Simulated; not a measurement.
Reaction (substitution at a C–O bond): `CC[O][Al]([Cl])[Cl]` + NH₃ → `CCN` + `[OH][Al]([Cl])[Cl]`

Isolated molecules relaxed with PBE0-D4/def2-TZVP; ΔE leaves out vibrations. CCSD(T)/CBS is the MP2 limit (def2-TZVPP, def2-QZVPP) plus CCSD(T) − MP2 in def2-TZVPP, frozen cores. This one scheme is used for every species. Functionals use def2-TZVPP. B3LYP here is the variant with VWN-RPA as its local correlation; programs differ in this. Each species was taken in one conformer, which may not be the lowest.

`CC[O][Al]([Cl])[Cl]`:

```xyz
11

C     0.447    1.195   -1.037
C     0.593    0.569    0.330
O     0.358   -0.819    0.275
Al   -0.875   -1.833    0.749
Cl   -2.554   -1.083    1.723
Cl   -0.721   -3.863    0.364
H     0.683    2.261   -0.994
H    -0.575    1.087   -1.407
H     1.123    0.718   -1.750
H     1.611    0.719    0.706
H    -0.091    1.049    1.040
```

NH₃:

Z-matrix (Å, degrees):
```
N
H 1 1.013
H 1 1.013 2 107.1
H 1 1.013 2 107.1 3 -114.5
```

`CCN`:

```xyz
10

C     0.041    0.629   -0.868
C    -0.537   -0.334    0.158
N     0.359   -0.723    1.235
H    -0.690    0.874   -1.644
H     0.918    0.197   -1.359
H     0.352    1.565   -0.394
H    -0.873   -1.247   -0.343
H    -1.432    0.105    0.611
H     0.671    0.095    1.745
H     1.191   -1.162    0.858
```

`[OH][Al]([Cl])[Cl]`:

Cartesian coordinates in Å:
```
O 0.626 1.149 0.210
Al -0.102 -0.294 -0.236
Cl 0.127 -0.957 -2.183
Cl -1.214 -1.414 1.119
H 0.564 1.517 1.090
```

(1) Is it downhill or uphill in electronic energy at CCSD(T)/CBS, and by how much? (Best estimate.)

(2) What do these levels give: B97M-V, B3LYP-D4, LC-ωPBE, CCSD/def2-TZVPP, CCSD(T)/def2-TZVPP, HF/def2-QZVPP? (Estimate.)

Largest T1 diagnostic among the species: 0.010.

Results:

(1) The calculation gave: Downhill: ΔE = -0.10 eV.

(2) Computed: B97M-V -0.06, B3LYP-D4 -0.05, LC-ωPBE -0.13, CCSD/def2-TZVPP -0.09, CCSD(T)/def2-TZVPP -0.09, HF/def2-QZVPP -0.06 eV.

Leaving LDA and LC-ωPBE aside and taking each functional with its dispersion term where it has one, the values, not all of them listed here, spread over 0.08 eV, from PBE-QIDH to BHLYP-D4. The D4 term adds +0.04 eV with B3LYP and +0.03 eV with PBE0; it sums over pairs of atoms, weighted by their polarisabilities, and B3LYP, whose exchange is more repulsive, gets the larger term.

Wall-clock times of runs on species here (4 to 11 atoms): LC-wPBE/def2-TZVPP single point (2 runs), 0.75 to 1.4 s each; PBE0-D4/def2-TZVPP single point (4 runs), 0.46 to 3.4 s each; B97M-V/def2-TZVPP single point (4 runs), 1.2 to 8.5 s each; MP2/def2-QZVPP single point (3 runs), 6 to 23 s each; PBE0-D4/def2-TZVP relaxation (4 runs), 2.4 to 33 s each; PBE0-D4/def2-TZVP vibrational analysis (4 runs), 7.5 s to 3.1 min each. They ran on 2 to 4 threads of various AMD EPYC, Arm Neoverse and Intel Xeon processors (where recorded). Some hosts were shared, and the program was a development build.
